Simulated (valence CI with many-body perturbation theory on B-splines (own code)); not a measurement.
Forbidden lines of Bk XCIII

Calculated by configuration interaction combined with many-body perturbation theory (CI+MBPT): three valence electrons over a frozen Dirac-Fock core [He], radial functions for each j: 11 s, 11 p, 10 d, 8 f, 5 g, 2 h, with the one-electron correlation potential Σ1, the two-electron term Σ2, the three-electron term Σ3, Breit, model QED; selected CI, second order for the rest, scaled by the run's own slope (own B-spline code, finite nucleus).

No measured spectrum was set against this ion. As an estimate, large intervals hold to a few tenths of a per cent, small ones and those within an open d or f shell to about a per cent.

Lines 51 to 97 of 97 in falling wavelength, among levels below 32501 eV, chosen from the decays that carry over 1 % of a level's rate. Wavelengths and rates use the calculated energies. Electric multipoles are in the length gauge, E1 and E2 with the static RPA response of the core. S is in atomic units (e²a₀⁴ for E2 and M2, e²a₀⁶ for E3), for M1 in squared Bohr magnetons. Weak lines are less certain than strong ones. Lines between different terms over intervals too small for the method are left out, as are lines whose strength nearly cancels. The highest levels of a list are the least certain.

Levels are named by their leading jj configuration (3d3/2^4 stands for four electrons in 3d with j = 3/2), which in mixed levels can hold well under half, so a name can repeat and another be missing. Letters in brackets count levels of one name in rising energy.

| λ vac (nm) | Upper | Lower | Type | A (s⁻¹) | S (a.u.) |
| --- | --- | --- | --- | --- | --- |
| 0.05410 | (2p1/2 2p3/2 3d3/2) J=5/2 [a] | (2s 2p1/2 2p3/2) J=3/2 [a] | E2 | 2.93e+13 | 7.26e-06 |
| 0.05409 | (2p1/2 2p3/2 3d3/2) J=3/2 [a] | (2s 2p1/2 2p3/2) J=3/2 [a] | E2 | 5.04e+13 | 8.33e-06 |
| 0.05406 | (2p1/2 2p3/2 3d3/2) J=7/2 | (2s 2p1/2 2p3/2) J=3/2 [a] | E2 | 6.11e+12 | 2.01e-06 |
| 0.05406 | (2p1/2 2p3/2 3d3/2) J=1/2 [a] | (2s 2p1/2 2p3/2) J=3/2 [a] | E2 | 6.23e+13 | 5.13e-06 |
| 0.05365 | (2s 2p1/2 4p3/2) J=5/2 | (2s 2p1/2 2p3/2) J=5/2 | E2 | 2.06e+12 | 4.90e-07 |
| 0.05359 | (2s^2 4p3/2) J=3/2 | (2s^2 2p3/2) J=3/2 | E2 | 4.02e+12 | 6.34e-07 |
| 0.05347 | (2s 2p3/2 3d5/2) J=5/2 [a] | (2s^2 2p3/2) J=3/2 | E2 | 3.98e+13 | 9.33e-06 |
| 0.05346 | (2s 2p1/2 3d5/2) J=3/2 | (2s^2 2p1/2) J=1/2 | E2 | 5.81e+13 | 9.06e-06 |
| 0.05344 | (2p1/2 2p3/2 3d5/2) J=1/2 | (2s 2p1/2 2p3/2) J=3/2 [b] | E2 | 6.10e+13 | 4.75e-06 |
| 0.05344 | (2s 2p1/2 3d5/2) J=5/2 [b] | (2s^2 2p1/2) J=1/2 | E2 | 7.27e+13 | 1.70e-05 |
| 0.05342 | (2p1/2^2 3d5/2) J=5/2 | (2s 2p1/2^2) J=1/2 | E2 | 6.96e+13 | 1.62e-05 |
| 0.05340 | (2s 2p3/2 3d5/2) J=3/2 [a] | (2s^2 2p3/2) J=3/2 | E2 | 7.00e+13 | 1.09e-05 |
| 0.05337 | (2s 2p1/2 4f7/2) J=7/2 [a] | (2s 2p1/2 2p3/2) J=3/2 [b] | E2 | 1.68e+13 | 5.21e-06 |
| 0.05337 | (2p1/2^2 3p3/2) J=3/2 | (2s^2 2p1/2) J=1/2 | E2 | 3.19e+13 | 4.94e-06 |
| 0.05337 | (2s 2p3/2 3d5/2) J=1/2 | (2s^2 2p3/2) J=3/2 | E2 | 6.42e+13 | 4.97e-06 |
| 0.05336 | (2p1/2 2p3/2 3d5/2) J=7/2 [a] | (2s 2p1/2 2p3/2) J=5/2 | E2 | 5.18e+12 | 1.60e-06 |
| 0.05332 | (2p1/2 2p3/2 3d5/2) J=9/2 | (2s 2p1/2 2p3/2) J=5/2 | E2 | 8.71e+13 | 3.35e-05 |
| 0.05329 | (2p1/2^2 4f7/2) J=7/2 | (2p1/2^2 2p3/2) J=3/2 | E2 | 3.58e+13 | 1.10e-05 |
| 0.05328 | (2s 2p1/2 4f7/2) J=5/2 | (2s 2p1/2 2p3/2) J=1/2 | E2 | 3.09e+13 | 7.11e-06 |
| 0.05328 | (2s 2p1/2 4f7/2) J=7/2 [b] | (2s 2p1/2 2p3/2) J=3/2 [b] | E2 | 2.61e+13 | 8.00e-06 |
| 0.05326 | (2p1/2 2p3/2 3d5/2) J=7/2 [a] | (2s 2p1/2 2p3/2) J=3/2 [a] | E2 | 8.08e+13 | 2.47e-05 |
| 0.05321 | (2s 2p3/2 3d5/2) J=7/2 [b] | (2s^2 2p3/2) J=3/2 | E2 | 7.08e+13 | 2.16e-05 |
| 0.05310 | (2s^2 4f5/2) J=5/2 | (2s^2 2p3/2) J=3/2 | E2 | 2.71e+13 | 6.13e-06 |
| 0.05302 | (2s 2p1/2 4f7/2) J=9/2 | (2s 2p1/2 2p3/2) J=5/2 | E2 | 2.17e+13 | 8.12e-06 |
| 0.05301 | (2s 2p1/2 4f7/2) J=7/2 [a] | (2s 2p1/2 2p3/2) J=3/2 [a] | E2 | 1.39e+13 | 4.14e-06 |
| 0.05294 | (2s^2 4f7/2) J=7/2 | (2s^2 2p3/2) J=3/2 | E2 | 2.00e+13 | 5.94e-06 |
| 0.04790 | (2s 2p1/2 5f7/2) J=7/2 [a] | (2s 2p1/2 2p3/2) J=3/2 [b] | E2 | 5.85e+12 | 1.05e-06 |
| 0.04783 | (2p1/2^2 5f7/2) J=7/2 | (2p1/2^2 2p3/2) J=3/2 | E2 | 2.44e+13 | 4.35e-06 |
| 0.04783 | (2s 2p1/2 5f7/2) J=5/2 | (2s 2p1/2 2p3/2) J=1/2 | E2 | 1.65e+13 | 2.21e-06 |
| 0.04782 | (2s 2p1/2 5f7/2) J=7/2 [b] | (2s 2p1/2 2p3/2) J=3/2 [b] | E2 | 1.40e+13 | 2.50e-06 |
| 0.04761 | (2s 2p1/2 5f7/2) J=9/2 | (2s 2p1/2 2p3/2) J=5/2 | E2 | 2.42e+13 | 5.28e-06 |
| 0.04761 | (2s 2p1/2 5f7/2) J=7/2 [a] | (2s 2p1/2 2p3/2) J=3/2 [a] | E2 | 1.81e+13 | 3.16e-06 |
| 0.04755 | (2s^2 5f7/2) J=7/2 | (2s^2 2p3/2) J=3/2 | E2 | 2.43e+13 | 4.22e-06 |
| 0.04375 | (2s 2p1/2 4p3/2) J=5/2 | (2s 2p1/2^2) J=1/2 | E2 | 3.79e+12 | 3.25e-07 |
| 0.04357 | (2s^2 4p3/2) J=3/2 | (2s^2 2p1/2) J=1/2 | E2 | 4.72e+12 | 2.65e-07 |
| 0.04344 | (2s 2p1/2 4f5/2) J=3/2 | (2s 2p1/2^2) J=1/2 | E2 | 3.15e+13 | 1.74e-06 |
| 0.04344 | (2s 2p1/2 4f5/2) J=5/2 [b] | (2s 2p1/2^2) J=1/2 | E2 | 1.98e+13 | 1.64e-06 |
| 0.04303 | (2s 2p1/2 4d3/2) J=5/2 | (2s^2 2p1/2) J=1/2 | E2 | 1.09e+13 | 8.63e-07 |
| 0.04302 | (2p1/2^2 4d3/2) J=3/2 | (2s 2p1/2^2) J=1/2 | E2 | 1.48e+13 | 7.78e-07 |
| 0.04278 | (2s 2p1/2 4d5/2) J=3/2 | (2s^2 2p1/2) J=1/2 | E2 | 2.17e+13 | 1.11e-06 |
| 0.03983 | (2s 2p1/2 5p3/2) J=5/2 | (2s 2p1/2^2) J=1/2 | E2 | 1.90e+12 | 1.02e-07 |
| 0.03975 | (2s 2p1/2 5f5/2) J=5/2 [a] | (2s 2p1/2^2) J=1/2 | E2 | 1.01e+13 | 5.40e-07 |
| 0.03970 | (2s 2p1/2 5f5/2) J=5/2 [b] | (2s 2p1/2^2) J=1/2 | E2 | 1.43e+13 | 7.55e-07 |
| 0.03970 | (2s 2p1/2 5f5/2) J=3/2 | (2s 2p1/2^2) J=1/2 | E2 | 2.47e+13 | 8.70e-07 |
| 0.03967 | (2s^2 5p3/2) J=3/2 | (2s^2 2p1/2) J=1/2 | E2 | 2.34e+12 | 8.23e-08 |
| 0.03954 | (2s^2 5f5/2) J=5/2 | (2s^2 2p1/2) J=1/2 | E2 | 2.00e+13 | 1.04e-06 |
| 0.03924 | (2p1/2^2 5d3/2) J=3/2 | (2s 2p1/2^2) J=1/2 | E2 | 4.95e+12 | 1.65e-07 |

Time and hardware: the run behind this took 1.8 min (wall time) on one thread of Intel Xeon Platinum 8259CL (Skylake/Cascade Lake). The host was shared, so the time is rough.
